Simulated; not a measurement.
Question: The mean radii <r> (bohr) of the occupied orbitals of an atom or ion are listed with their occupations. All-electron calculation, scalar-relativistic Kohn-Sham, exchange-only LDA, spin-polarised, spherical densities, point nucleus. Program: a radial shooting solver on a logarithmic mesh with Libxc functionals.

| orbital | occ. | <r> |
|---|---|---|
| 1s up | 1 | 0.01386 |
| 1s down | 1 | 0.01386 |
| 2s up | 1 | 0.05802 |
| 2s down | 1 | 0.05799 |
| 2p up | 3 | 0.05385 |
| 2p down | 3 | 0.05381 |
| 3s up | 1 | 0.1450 |
| 3s down | 1 | 0.1452 |
| 3p up | 3 | 0.1472 |
| 3p down | 3 | 0.1474 |
| 3d up | 5 | 0.1321 |
| 3d down | 1 | 0.1324 |

Name the element and its charge. Open shells, if any, are filled with parallel spins first.

Answer: Z = 91, protactinium, charge +67: Pa67+ in [Ar] 3d6. The 1s radius gives Z: for a bare nucleus <r> = (2 gamma + 1)/(2Z) with gamma = sqrt(1 - (Z/c)^2), 0.01371 bohr for Z = 91, and screening makes it slightly larger (0.01386 here). The occupations add up to 24, and the charge is Z minus that.

Timing: the calculation behind this needed 0.15 s of wall time on one thread (processor not recorded).
